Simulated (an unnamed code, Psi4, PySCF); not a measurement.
acetic acid (C2H4O2), singlet, at a GFN2-xTB geometry. Base run: CCSD(T)/STO-3G (PySCF).

Input for PySCF:
```python
from pyscf import gto, scf, cc

mol = gto.M(
    atom='''
C    -0.00315599    0.15499744    0.00211695
O     0.17039265    1.34242476    0.01690963
O    -1.22753391   -0.39207402    0.00355055
H    -1.90744240    0.29943580    0.01779441
C     1.07040744   -0.89412184   -0.01979608
H     2.04770176   -0.42261924   -0.02046975
H     0.96302272   -1.53432562    0.85236222
H     0.95033928   -1.51055050   -0.90729357
''',
    basis='sto-3g',
    verbose=3,
)

mf = scf.RHF(mol)
mf.kernel()

mycc = cc.CCSD(mf)
mycc.kernel()
et = mycc.ccsd_t()
print('E(CCSD(T)) = %.10f' % (mycc.e_tot + et))
```

The same geometry, method and basis name were run in the unnamed code and Psi4 and PySCF, at each program's defaults and at the settings that a row names. The base is PySCF at its defaults. Differences at the defaults can come from grids, fitting, cores and function types together.

```csv
code and settings,ΔE vs base (mEh),basis functions,E (Eh),SCF cycles
"PySCF, defaults (exact integrals, spherical functions, all electrons correlated)",0.000,24,-225.05119,10
"Psi4, defaults (exact integrals, spherical functions, all electrons correlated)",0.000,24,-225.05119,12
"unnamed code, defaults (factorised integrals, spherical functions, frozen core)",0.997,24,-225.05019,-
"PySCF, frozen core",0.985,24,-225.05021,10
"Psi4, exact integrals, spherical functions, frozen core",0.985,24,-225.05021,12
"unnamed code, high accuracy, frozen core",0.985,24,-225.05021,-
```
